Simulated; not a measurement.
Ac2+, 87 electrons, occupied as [Rn] 7s1. Method: scalar-relativistic Kohn-Sham, SOGGA, spin-polarised, spherical densities, finite nucleus; open shells are filled with parallel spins first; Fermi nuclear charge, rms radius 5.6697 fm; computed with a radial shooting solver on a logarithmic mesh with Libxc functionals.

Radial electron density D(r) = 4 pi r^2 rho(r):

```
   r/bohr * D(r) (the largest magnitude, 173, reaches the edge; | marks zero)
 0.001747 |           *
 0.002257 |               *
 0.002892 |                    *
 0.003706 |                          *
 0.004787 |                               *
 0.006135 |                                    *
 0.007925 |                                       *
  0.01016 |                                       *
  0.01301 |                                     *
  0.01681 |                                   *
  0.02154 |                                    *
  0.02783 |                                          *
  0.03566 |                                                   *
  0.04569 |                                                      *
  0.05903 |                                                *
  0.07564 |                                           *
  0.09771 |                                              *
   0.1252 |                                                    *
   0.1604 |                                           *
   0.2073 |                               *
   0.2656 |                                  *
   0.3431 |                                   *
   0.4396 |                      *
   0.5634 |            *
   0.7278 |          *
   0.9326 |       *
    1.195 |   *
    1.544 |  *
    1.978 | *
    2.555 |*
    3.275 *
    4.196 *
    5.421 *
    6.946 *
    8.973 *
```

D(r) has 4 maxima, at r = 0.00915, 0.0443, 0.123, 0.309 bohr, and minima at 0.0182, 0.0787, 0.219 bohr, inside which lie 1.85, 10.92, 30.01 electrons.

Timing: the calculation behind this took 2.1 s on one thread (processor not recorded).
